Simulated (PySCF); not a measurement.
Al(H)2(Me)(PH3) (CH₈AlP), SMILES P.[CH3][AlH2] (of its parts, which are bonded in the computed structure), neutral, multiplicity 1.

The structure is a stationary point at B3LYP-D3(BJ)/def2-SVP.

The numbers are results of PySCF with HF/def2-TZVPD, not measurements.

Gas-phase values at a fixed geometry.

Task: Estimate the frontier levels, gap, dipole moment and polarisability. (An estimate is asked for; the answer gives what the named calculation found.)

Result: 
```yaml
highest_occupied_level: -10.47 eV
lowest_empty_level: 1.52 eV
orbital_gap: 11.99 eV
dipole_moment: 0.854 e·Å
quadrupole, principal values (traceless, Buckingham form, about the centre of nuclear charge): -5.03, -3.29, 8.32 D·Å
mean_static_polarisability: 70.2 bohr³ (10.41 Å³)
polarisability_principal_values: 63.6, 68.5, 78.6 bohr³
```
